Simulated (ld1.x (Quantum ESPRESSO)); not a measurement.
# Building the PAW potential for Pu (Z = 94) (BP86, scalar-relativistic).

| Item | Value |
| --- | --- |
| Element | Pu |
| Generator | ld1.x (Quantum ESPRESSO) 7.5 |
| Type | PAW |
| Functional | BP86 |
| Relativity | scalar-relativistic |
| Frozen core | [Rn] |
| Valence charge | 8 |
| Reference configuration | 5f6 6d0 7s0 7p0 (charge +2) |
| Partial waves | 7s (bound, empty): rcut 2.15, rcutus 2.95 bohr; 7s channel at 3.9 Ry: rcut 2.15, rcutus 2.95 bohr; 7p (bound, empty): rcut 3.45, rcutus 3.80 bohr; 7p channel at 4.1 Ry: rcut 3.45, rcutus 3.80 bohr; 6d (bound, empty): rcut 2.05, rcutus 2.55 bohr; 6d channel at 0.05 Ry: rcut 2.05, rcutus 2.55 bohr; 5f (bound): rcut 1.10, rcutus 1.35 bohr; 5f channel at 2.1 Ry: rcut 1.10, rcutus 1.35 bohr |
| Local potential | all-electron potential smoothed inside 3.60 bohr (lloc = -1) |
| Core correction | a·sin(br)/r model core inside 1.15 bohr |
| Augmentation charge | BESSEL, radius 1.15 bohr |

Poles of the logarithmic derivatives, all-electron (AE) and pseudo (PS). s: poles at -0.5, 3.2 (AE) and -0.6, 3.0 (PS) Ry. p: poles at -2.6, 0.5, 4.5 (AE) and 0.4, 3.8, 4.6 (PS) Ry. d: poles at -0.8, 2.0 (AE) and -0.8, 2.0 (PS) Ry. f: poles at -1.1, 1.1, 4.4 (AE) and -1.1, 1.1, 4.5 (PS) Ry. Test radius 4.11 bohr.

* Configuration tests: test run stopped at test 1 of 7 (negative rho)
* Lowest eigenvalue of the overlap operator: -1.53 (s channel); it is negative, so in a basis up to 400 Ry S is not positive definite and the file is unfit for use

The ghost test of this file was not conclusive. Its overlap operator is not positive definite in a basis up to 400 Ry (lowest eigenvalue s -1.53), so the file is unfit for use: the generalised eigenproblem breaks down once the basis is large enough, and its test numbers describe a broken file.

Cost: the run behind this took 2.2 s of wall time on one thread (processor not recorded).
